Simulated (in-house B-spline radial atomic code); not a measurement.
Ionisation energies with and without relativity, with size and susceptibility from the Dirac run. Dirac energy differences include first-order Breit, QED and recoil terms. NIST's values go from ground level to ground level; the uncertainty of those that are theory runs from under 0.1 % in few-electron ions to several per cent in heavy many-electron ones. Computed with an all-electron radial atomic-structure program (B-spline basis): non-relativistic Hartree-Fock and Dirac-Hartree-Fock, averages of the configuration (point nuclei without relativity, finite nuclei with it).

```csv
ion,configuration,configuration after,ionisation non-relativistic (eV),ionisation Dirac Breit and QED (eV),tabulated value (eV),tabulated kind,radius at density 0.001 (bohr),diamagnetic susceptibility (10⁻⁶ cm³/mol)
P,[Ne] 3s2 3p3,[Ne] 3s2 3p2,8.844,8.830,10.48669,measured,4.272,-24.629
Ge,[Ar] 3d10 4s2 4p2,[Ar] 3d10 4s2 4p1,6.908,6.875,7.899435,measured,4.504,-33.075
As,[Ar] 3d10 4s2 4p3,[Ar] 3d10 4s2 4p2,8.391,8.356,9.78855,measured,4.409,-32.982
Ru,[Kr] 4d7 5s1,[Kr] 4d7,?,?,?,measured,?,?
Ir,[Xe] 4f14 5d7 6s2,[Xe] 4f14 5d7 6s1,6.445,7.758,8.96702,measured,4.597,-52.646
Bi,[Xe] 4f14 5d10 6s2 6p3,[Xe] 4f14 5d10 6s2 6p2,?,?,?,measured,?,?
Es,[Rn] 5f11 7s2,[Rn] 5f11 7s1,4.382,5.260,6.3684,measured,5.162,-74.216
Bh,[Rn] 5f14 6d5 7s2,[Rn] 5f14 6d4 7s2,10.876,7.173,7.7,semi-empirical,4.751,-67.403
```

(1) Fill in the row of Ru.

(2) Fill in the row of Bi.

Answers

(1) ionisation non-relativistic (eV): 5.601; ionisation Dirac Breit and QED (eV): 5.933; tabulated value (eV): 7.3605; radius at density 0.001 (bohr): 4.512; diamagnetic susceptibility (10⁻⁶ cm³/mol): -42.904.

(2) ionisation non-relativistic (eV): 7.357; ionisation Dirac Breit and QED (eV): 7.351; tabulated value (eV): 7.285516; radius at density 0.001 (bohr): 4.804; diamagnetic susceptibility (10⁻⁶ cm³/mol): -60.365.

Run times: 32 timed runs behind this took 0.04 to 3.4 s of wall time each (median 0.49 s), on one thread (processor not recorded).
